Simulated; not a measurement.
Two isomers of C2H6SSi: A = `C1[SiH2]CS1`, B = `CC1[SiH2]S1`.

Computed with an electronic-structure code on PBE0-D4/def2-TZVP structures; ΔE is electronic, products minus reactants. CBS: MP2 limit from def2 TZ/QZ plus the TZ coupled-cluster correction, frozen cores. DFT in def2-TZVPP. Close contacts that the SMILES don't draw, and that count in the energies: S···Si 2.59 Å in `C1[SiH2]CS1`.

(1) Which isomer does CCSD(T)/CBS put lower? Give the gap. (An estimate is asked.)

(2) Give E(B) − E(A) in kcal/mol with r2SCAN-D4, LDA (SPW92), CCSD(T)/def2-SVP, CCSD/def2-TZVPP, PBE-D4, ωB97M-V, MP2/def2-TZVPP. (Best estimate.)

(3) Does the order hold for the free energy at 298.15 K (harmonic terms from PBE0-D4)? (Estimate.)

Largest T1 diagnostic: 0.012.

Answers

(1) The calculation gave: B, by 6.3 kcal/mol.

(2) The program gave: r2SCAN-D4 -7.7, LDA (SPW92) -6.7, CCSD(T)/def2-SVP -10.2, CCSD/def2-TZVPP -5.9, PBE-D4 -7.0, ωB97M-V -5.4, MP2/def2-TZVPP -7.2. None reverses the order clearly.

(3) The program gave: Yes: G(B) − G(A) = -5.9 kcal/mol.

In def2-TZVPP, CCSD(T) changes the Hartree–Fock value by −0.8 kcal/mol (the triples alone add −0.4 kcal/mol) and MP2 changes it by −1.7 kcal/mol. From r2SCAN to r2SCAN0 (25 % exact exchange), in def2-TZVPP and without D4, E(B) − E(A) moves by +0.8 kcal/mol.

Wall times of runs on species here (10 atoms): CCSD(T)/def2-SVP single point (2 runs), 1.6 to 3.6 s each; r2SCAN-D4/def2-TZVPP single point (2 runs), 2.5 to 7.5 s each; wB97M-V/def2-TZVPP single point (2 runs), 6 to 17 s each; PBE0-D4/def2-TZVP vibrational analysis (2 runs), 72 s to 3.2 min each. They ran on 2 threads of AMD EPYC 9R45 or Arm Neoverse V1. The hosts were shared with other jobs. The program was a development build.
